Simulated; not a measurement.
A set of 12 reactions (group exchange), with CCSD(T)/CBS values in kJ/mol:

| reaction | ΔE |
| --- | --- |
| `[SiH3][SiH2]S` + `CCC(C)F` → `C[SiH2][SiH2]S` + `CCCF` | -22.6 |
| `NCO[SiH3]` + `[NH2][GeH3]` → `N[CH2][GeH2][NH2]` + `O[SiH3]` | -37.5 |
| `CSB[SiH3]` + `[SiH3]Cl` → `[SiH3]B[SiH2]Cl` + CH₃SH | 129.8 |
| `[GeH3][GeH2][GeH2][GeH2][GeH2][GeH3]` + `[SiH3][GeH3]` → `[SiH3][GeH2][GeH2][GeH3]` + `[GeH3][GeH2][GeH2][GeH3]` | 7.0 |
| `C#[C][AlH][CH3]` + `CCCl` → `[CH3][AlH][CH2]CCl` + `C#C` | 75.3 |
| `O[CH2][SnH3]` + `O[SiH2][SiH3]` → `OC[SiH2][SiH2]O` + `[SnH4]` | -11.6 |
| `[CH3][AlH][CH2][GeH3]` + `C#CC` → `C#CC[CH2][GeH3]` + `[CH3][AlH2]` | 63.3 |
| `C[O][Sn][O]C` + `[F][GeH2][SiH3]` → `[CH3][GeH]([F])[SiH3]` + `C[O][Sn][OH]` | -106.1 |
| `[CH3][Ge]([SiH3])([Cl])[Cl]` + `CBO` → `OBC[SiH3]` + `[CH3][GeH]([Cl])[Cl]` | 15.2 |
| `CB([SiH3])CCl` + `C=C=C[SiH3]` → `C=C=C([SiH3])CCl` + `CB[SiH3]` | 46.2 |
| `[TeH][SiH]1CO1` + `C=CCS` → `S[SiH]1CO1` + `C=CC[TeH]` | -19.6 |
| `COB(Cl)OC` + `C=CCC` → `C=CC(C)C` + `COB(O)Cl` | -57.7 |

Calculated with an electronic-structure code (gas phase, PBE0-D4/def2-TZVP geometries, no zero-point term in ΔE). CCSD(T)/CBS is the MP2 limit (def2-TZVPP, def2-QZVPP) plus CCSD(T) − MP2 in def2-TZVPP, frozen cores. This one scheme is used for every species. DFT in def2-TZVPP. B3LYP here is the variant with VWN-RPA as its local correlation; programs differ in this. def2 core potentials past Kr. For Ge, Sn, Te outer-core shells are correlated without core-valence functions, which leaves a few kJ/mol of doubt a bond. Scalar relativity is left out up to krypton. Each species was taken in one conformer, which may not be the lowest. Close contacts that the SMILES don't draw, and that count in the energies: Cl···B 2.32 Å in `CB([SiH3])CCl`.

Problem. Give the mean, mean absolute and largest difference (level minus CCSD(T)/CBS, kJ/mol) for: PBE-D4, B3LYP-D4, ωB97X-V, r2SCAN, PBE0, B3LYP, HF/def2-TZVPP, MP2/def2-TZVPP, SCS-MP2/def2-TZVPP, CCSD/def2-TZVPP, CCSD(T)/def2-TZVPP, SCS-MP2/def2-QZVPP, HF/CBS(def2), CCSD/CBS(def2). (Best estimate.)

Solution. The program gave:
```tsv
level	mean	mean absolute	largest
PBE-D4	2.5	4.6	10.4
B3LYP-D4	2.7	4.4	12.6
ωB97X-V	0.9	4.3	11.9
r2SCAN	2.3	4.1	11.8
PBE0	1.3	4.0	9.6
B3LYP	2.6	5.8	14.6
HF/def2-TZVPP	1.5	11.8	20.5
MP2/def2-TZVPP	-0.6	3.4	11.0
SCS-MP2/def2-TZVPP	0.1	2.9	5.6
CCSD/def2-TZVPP	-0.2	2.7	4.8
CCSD(T)/def2-TZVPP	0.3	1.8	4.2
SCS-MP2/def2-QZVPP	-0.2	2.3	4.7
HF/CBS(def2)	1.4	12.2	21.0
CCSD/CBS(def2)	-0.6	1.4	-4.9
```

The largest T1 diagnostic in the set is 0.017, for `C[O][Sn][OH]` (customary mark 0.02).

CCSD(T)/CBS is a level of theory with its own doubt, and the functionals carry their triple-zeta basis error, so these figures describe this set and don't rank the functionals.

Wall-clock times of runs on species here (4 to 20 atoms): PBE-D4/def2-TZVPP single point (48 runs), 0.4 to 24 s each on 2 to 11 threads, plus one NVIDIA H100 GPU for 6 of the runs; wB97X-V/def2-TZVPP single point (48 runs), 0.85 to 20 s each on 2 to 11 threads, plus one NVIDIA H100 GPU for 6 of the runs; MP2/def2-QZVPP single point (39 runs), 3.9 to 55 s each on 2 to 11 threads, plus one NVIDIA H100 GPU for 6 of the runs; PBE0-D4/def2-TZVP vibrational analysis (38 runs), 6 s to 5.2 min each on 2 to 4 threads, plus one NVIDIA H100 GPU for 3 of the runs. They ran on various AMD EPYC, Arm Neoverse and Intel Xeon processors (where recorded). Some hosts and some GPUs were shared with other jobs. The program was a development build.
